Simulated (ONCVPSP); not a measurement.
# Logarithmic derivatives: aluminium, ONCV

aluminium (Al), optimised norm-conserving Vanderbilt (ONCV), made with ONCVPSP 4.0.1 (Wu-Cohen, fully relativistic). Core [Ne], reference 3s2 3p1. Waves: 3s: rc 2.30 bohr, ncon 4, nbas 9, qcut 3.1 1/bohr, 2 projectors, debl 0.8 Ha; 3p: rc 1.75 bohr, ncon 3, nbas 6, qcut 5.2 1/bohr, 2 projectors, debl 3 Ha. Local part: polynomial inside 1.30 bohr (lpopt 2, dvloc0 6 Ha). Core correction: polynomial model core, fcfact 0.45.

Open shells are filled in proportion to 2j + 1.

The phase is arctan(r·R′/R) of the radial function R(r), unwrapped; energies in Ha, scanned from -2 to 5 Ha. A pole is an energy at which the radial function vanishes at the test radius. The pseudo phase is shifted by a multiple of π to meet the all-electron one at the reference energy, and phase errors are pseudo minus all-electron; the curves can meet again beyond the range given. Levels narrower than the energy grid can be missing from the lists of poles.

**Question.** For each channel, where are the poles, and over which energies does the pseudopotential scatter like the atom?

**Answer.**

```
channel  radius (bohr)  reference energy (Ha)  poles, all-electron  poles, pseudo  unbroken range about the reference energy with phases within 0.05 rad  phase error 1 Ha above the reference energy (rad)
      s           2.33                  -0.28                 0.72     0.72, 4.93                                                              below 2.3                                             -0.000
   p3/2           1.77                  -0.10                 2.82           2.82                                                              below 4.8                                             +0.003
   p1/2           1.77                  -0.10                 2.81           2.81                                                              below 4.8                                             +0.004
```

Note: ghosts flagged at negative energy: p3/2 at -105.9 eV, p1/2 at -91.4 eV; no localised positive-energy state flagged. A true bound ghost makes a file unfit for plane-wave use.

Phases in the p1/2 channel:

| E (Ha) | all-electron | pseudo |
| --- | --- | --- |
| -1.98 | 1.219 | 1.212 |
| -1.62 | 1.138 | 1.141 |
| -1.26 | 1.038 | 1.043 |
| -0.90 | 0.888 | 0.893 |
| -0.54 | 0.633 | 0.635 |
| -0.18 | 0.179 | 0.179 |
| 0.18 | -0.430 | -0.428 |
| 0.54 | -0.887 | -0.883 |
| 0.90 | -1.144 | -1.140 |
| 1.26 | -1.293 | -1.290 |
| 1.62 | -1.390 | -1.387 |
| 1.98 | -1.459 | -1.457 |
| 2.34 | -1.512 | -1.512 |
| 2.70 | -1.558 | -1.558 |
| 3.06 | -1.599 | -1.599 |
| 3.42 | -1.639 | -1.638 |
| 3.78 | -1.683 | -1.679 |
| 4.14 | -1.734 | -1.724 |
| 4.50 | -1.801 | -1.776 |
| 4.86 | -1.900 | -1.841 |

The ONCVPSP run behind this took 4.5 s of wall time on one thread (processor not recorded).
